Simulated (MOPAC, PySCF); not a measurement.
Al2N2 cluster started as a rhombus, neutral singlet in the gas phase. The multiplicity was assumed; other spin states weren't computed.

Z-matrix (Å, degrees):
```
N
N 1 1.2579
Al 1 2.0271 2 71.93
Al 1 2.0271 2 71.93 3 180.00
```
Charge 0, spin multiplicity 1.

All levels are single points at this geometry (PBE0-D3(BJ)/def2-SVP); Pople sets use spherical d functions. Orbital energies aren't observables, and empty levels follow the basis.

PM7 in MOPAC gives gap (eV) = 10.05.

### Question
Estimate the gap (eV) from each of these levels: ωB97X-D3(BJ)/def2-SVP in PySCF; B3LYP/6-31G* in PySCF; PBE/6-31G* in PySCF; HF/6-31G* in PySCF; HF/STO-3G in PySCF; AM1 in MOPAC; PM3 in MOPAC; PM6 in MOPAC.

### Answer

```
level                           gap (eV)
------------------------------  --------
ωB97X-D3(BJ)/def2-SVP in PySCF      8.86
B3LYP/6-31G* in PySCF               4.07
PBE/6-31G* in PySCF                 1.97
HF/6-31G* in PySCF                  9.41
HF/STO-3G in PySCF                 13.45
AM1 in MOPAC                        8.11
PM3 in MOPAC                        3.37
PM6 in MOPAC                        9.01
```
